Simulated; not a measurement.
Program: an electronic-structure code.

Input:

```yaml
crystal:
  lattice:
    - [10.04, 0.0, 0.0]
    - [-5.02, 8.694895, 0.0]
    - [0.0, 0.0, 12.0]
  atoms:
    - { symbol: B, position: [-0.00148144, -0.00291478, 0.08116585] }
    - { symbol: "N", position: [0.16520248, 0.08042348, 0.08057763] }
    - { symbol: B, position: [-0.00147948, 0.24710464, 0.08111318] }
    - { symbol: "N", position: [0.16519976, 0.33044757, 0.08056336] }
    - { symbol: B, position: [-0.00085741, 0.4973948, 0.081823] }
    - { symbol: "N", position: [0.16554955, 0.58052258, 0.07886067] }
    - { symbol: B, position: [-0.00085708, 0.7474269, 0.08188911] }
    - { symbol: "N", position: [0.16554553, 0.83069767, 0.07887963] }
    - { symbol: B, position: [0.24854359, -0.00292797, 0.07919597] }
    - { symbol: "N", position: [0.41492065, 0.08007101, 0.07879615] }
    - { symbol: B, position: [0.2485361, 0.24710466, 0.08111311] }
    - { symbol: "N", position: [0.41529292, 0.3304802, 0.08249122] }
    - { symbol: B, position: [0.24854958, 0.49714729, 0.07920182] }
    - { symbol: "N", position: [0.41492491, 0.58052259, 0.07886026] }
    - { symbol: B, position: [0.24864138, 0.74715478, 0.0784693] }
    - { symbol: "N", position: [0.4151917, 0.83043159, 0.07807411] }
    - { symbol: B, position: [0.49846424, -0.00302344, 0.07841626] }
    - { symbol: "N", position: [0.66510227, 0.08007102, 0.07879609] }
    - { symbol: B, position: [0.49819021, 0.24647221, 0.08174898] }
    - { symbol: "N", position: [0.66416434, 0.32837681, 0.08396318], spin: 0.08 }
    - { symbol: B, position: [0.49820401, 0.49739476, 0.08182239] }
    - { symbol: "N", position: [0.66417569, 0.58145713, 0.08410072], spin: 0.08 }
    - { symbol: B, position: [0.49846529, 0.74715482, 0.07846892] }
    - { symbol: "N", position: [0.66510403, 0.8306977, 0.07887912] }
    - { symbol: B, position: [0.74848037, -0.00292796, 0.07919569] }
    - { symbol: "N", position: [0.91517299, 0.08042351, 0.08057748] }
    - { symbol: B, position: [0.74823387, 0.24647223, 0.08174911] }
    - { symbol: "N", position: [0.91513921, 0.3304802, 0.08249154] }
    - { symbol: B, position: [0.748517, 0.49708224, 0.10085939] }
    - { symbol: "N", position: [0.9172333, 0.58145715, 0.08410154], spin: 0.08 }
    - { symbol: B, position: [0.74823589, 0.74742693, 0.08188862] }
    - { symbol: "N", position: [0.91514347, 0.83033503, 0.08260714] }
    - { symbol: H, position: [0.74838048, 0.49681024, 0.21842505], spin: 0.29 }
magnetization:
  spin_polarized: true
basis:
  ecutwfc: 500.0
kpoints:
  mp_grid: { grid: [1, 1, 1] }
hamiltonian:
  xc: r2scan
scf:
  occupations: { method: gaussian, width: 0.05 }
  lower_state_search: "off"
  max_iter: 93
neb:
  images: 5
  f_tol: 0.05
  initial_path: linear
  max_iterations: 8
  final_atoms:
    - { symbol: B, position: [-0.00148144, -0.00291478, 0.08116585] }
    - { symbol: "N", position: [0.16520248, 0.08042348, 0.08057763] }
    - { symbol: B, position: [-0.00147948, 0.24710464, 0.08111318] }
    - { symbol: "N", position: [0.16519976, 0.33044757, 0.08056336] }
    - { symbol: B, position: [-0.00085741, 0.4973948, 0.081823] }
    - { symbol: "N", position: [0.16554955, 0.58052258, 0.07886067] }
    - { symbol: B, position: [-0.00085708, 0.7474269, 0.08188911] }
    - { symbol: "N", position: [0.16554553, 0.83069767, 0.07887963] }
    - { symbol: B, position: [0.24854359, -0.00292797, 0.07919597] }
    - { symbol: "N", position: [0.41492065, 0.08007101, 0.07879615] }
    - { symbol: B, position: [0.2485361, 0.24710466, 0.08111311] }
    - { symbol: "N", position: [0.41529292, 0.3304802, 0.08249122] }
    - { symbol: B, position: [0.24854958, 0.49714729, 0.07920182] }
    - { symbol: "N", position: [0.41492491, 0.58052259, 0.07886026] }
    - { symbol: B, position: [0.24864138, 0.74715478, 0.0784693] }
    - { symbol: "N", position: [0.4151917, 0.83043159, 0.07807411] }
    - { symbol: B, position: [0.49846424, -0.00302344, 0.07841626] }
    - { symbol: "N", position: [0.66510227, 0.08007102, 0.07879609] }
    - { symbol: B, position: [0.49819021, 0.24647221, 0.08174898] }
    - { symbol: "N", position: [0.66416434, 0.32837681, 0.08396318] }
    - { symbol: B, position: [0.49820401, 0.49739476, 0.08182239] }
    - { symbol: "N", position: [0.66417569, 0.58145713, 0.08410072] }
    - { symbol: B, position: [0.49846529, 0.74715482, 0.07846892] }
    - { symbol: "N", position: [0.66510403, 0.8306977, 0.07887912] }
    - { symbol: B, position: [0.74848037, -0.00292796, 0.07919569] }
    - { symbol: "N", position: [0.91517299, 0.08042351, 0.08057748] }
    - { symbol: B, position: [0.74823387, 0.24647223, 0.08174911] }
    - { symbol: "N", position: [0.91513921, 0.3304802, 0.08249154] }
    - { symbol: B, position: [0.748517, 0.49708224, 0.10085939] }
    - { symbol: "N", position: [0.9172333, 0.58145715, 0.08410154] }
    - { symbol: B, position: [0.74823589, 0.74742693, 0.08188862] }
    - { symbol: "N", position: [0.91514347, 0.83033503, 0.08260714] }
    - { symbol: H, position: [0.74838048, 0.49681024, 0.21842505] }
  order_check: false
```

Run as:

```bash
$ dft run input.yaml --threads 4 --pin off --max-ram 10240MiB --backend cpu --events-out ev --progress --plain --runs-dir out
```

Question: What does the program answer?

Answer: The program refused the input.

```
Error: invalid value for `neb.final_atoms`: is identical to crystal.atoms — the two endpoints must differ for a path to exist
```

The r2SCAN path search behind this (33 atoms in its input) lasted 0.03 s of wall time on 4 threads of Intel Xeon Platinum 8488C (Sapphire Rapids). The host was shared, so the time is rough. The program was a development build.
